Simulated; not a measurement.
Isoelectronic series with 15 electrons, each ion in its NIST ground configuration. All-electron calculation, scalar-relativistic Kohn-Sham, r2SCAN, spin-polarised, spherical densities, finite nucleus; open shells are filled with parallel spins first (spin-orbit coupling, left out, can overturn this in heavy ions); meta-GGA in the generalised Kohn-Sham scheme; Fermi nuclear charge, rms radius of each element as measured or else 0.836 A^(1/3) + 0.57 fm. Program: a radial shooting solver on a logarithmic mesh with Libxc functionals. Total energies (hartree) and orbital eigenvalues (eV) (* marks an orbital that is empty in some or all of the ions):

ion,configuration,E (hartree),3p down*,3p up,3s down
P,[Ne] 3s2 3p3,-342.10912,-3.2457,-6.6845,-12.0273
V8+,[Ne] 3s2 3p3,-926.66306,-183.4322,-193.2963,-212.5963
Ga16+,[Ne] 3s2 3p3,-1812.77124,-564.3765,-580.2946,-616.7669
Ag32+,[Ne] 3s2 3p3,-4526.39846,-1926.081,-1954.104,-2047.137
Cs40+,[Ne] 3s2 3p3,-6381.9772,-2914.510,-2948.658,-3092.107
Eu48+,[Ne] 3s2 3p3,-8596.4534,-4115.555,-4155.907,-4375.922
Lu56+,[Ne] 3s2 3p3,-11197.2300,-5536.597,-5583.261,-5919.030
Au64+,[Ne] 3s2 3p3,-14220.3554,-7186.472,-7239.601,-7748.942
Fr72+,[Ne] 3s2 3p3,-17713.0228,-9075.612,-9135.426,-9902.731
Am80+,[Ne] 3s2 3p3,-21739.7206,-11216.18,-11283.02,-12431.95
Lr88+,[Ne] 3s2 3p3,-26391.5168,-13622.27,-13696.67,-15410.63

Timing: 11 timed runs behind this took 0.08 to 0.11 s of wall time each (median 0.09 s), on one thread (processor not recorded).
